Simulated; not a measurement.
Reactions of GaH₄NO₂, SMILES `[NH2][Ga]([OH])[OH]`.

Isolated molecules relaxed with PBE0-D4/def2-TZVP; ΔE leaves out vibrations. CCSD(T)/CBS is the MP2 limit (def2-TZVPP, def2-QZVPP) plus CCSD(T) − MP2 in def2-TZVPP, frozen cores. This one scheme is used for every species. DFT in def2-TZVPP. Open shells (•) are unrestricted, without spin–orbit coupling. Elements past krypton have def2 core potentials. For Br, Ga, Ta outer-core shells are correlated without core-valence functions, which leaves a few kJ/mol of doubt a bond. Scalar relativity is left out up to krypton. Each species was taken in one conformer, which may not be the lowest.

| reaction | B2PLYP (eV) |
| --- | --- |
| `[NH2][Ga]([OH])[OH]` + `C=C=C(F)CN` → `N[CH2][Ga]([NH2])[OH]` + `C=C=C(O)F` | 1.21 |
| `[NH2][Ga]([OH])[OH]` + `C=CCCC` → `[CH3][Ga]([NH2])[OH]` + `C=CCCO` | 1.06 |
| `[NH2][Ga]([OH])[OH]` + HBr → `[OH][Ga]([OH])[Br]` + NH₃ | -0.97 |
| `[NH2][Ga]([OH])[OH]` + CH₃NH₂ → `N[CH2][Ga]([NH2])[OH]` + H₂O | 0.87 |
| `[NH2][Ga]([OH])[OH]` + `[NH]=[Ta]([NH2])([OH])[Cl]` → `[OH][Ga]([OH])[Cl]` + `[NH]=[Ta]([NH2])([NH2])[OH]` | 0.13 |
| `[NH2][Ga]([OH])[OH]` + H₂ → `[NH2][GaH][OH]` + H₂O | 0.34 |
| `[NH2][Ga]([OH])[OH]` + `CCCCF` → `[OH][Ga]([OH])[CH2]F` + `CCCN` | 1.11 |
| `[NH2][Ga]([OH])[OH]` + silanol → `[OH][Ga]([OH])[O][SiH3]` + NH₃ | -0.40 |
| `[NH2][Ga]([OH])[OH]` + `C[SiH2][SiH2]O` → `[NH2][GaH][OH]` + `C[SiH](O)[SiH2]O` | -0.37 |
| `[NH2][Ga]([OH])[OH]` → `[NH2][Ga][OH]`• + `[OH]`• | 4.70 |

**Question.** Give the CCSD(T)/CBS values in the same order. (Best estimate.)

**Answer.** The program gave: 1.24, 1.03, -0.92, 0.76, 0.15, 0.33, 1.15, -0.36, -0.37, 4.96 eV.

Largest T1 diagnostic: 0.018, for `[NH]=[Ta]([NH2])([NH2])[OH]`.

Wall-clock times of runs on species here (2 to 15 atoms): PBE0-D4/def2-TZVPP single point (26 runs), 0.05 to 15 s each; PBE0-D4/def2-TZVP vibrational analysis (19 runs), 0.15 s to 4.7 min each. They ran on 2 to 4 threads of various AMD EPYC, Arm Neoverse and Intel Xeon processors (where recorded). Some hosts were shared, so the times are rough. The program was a development build.
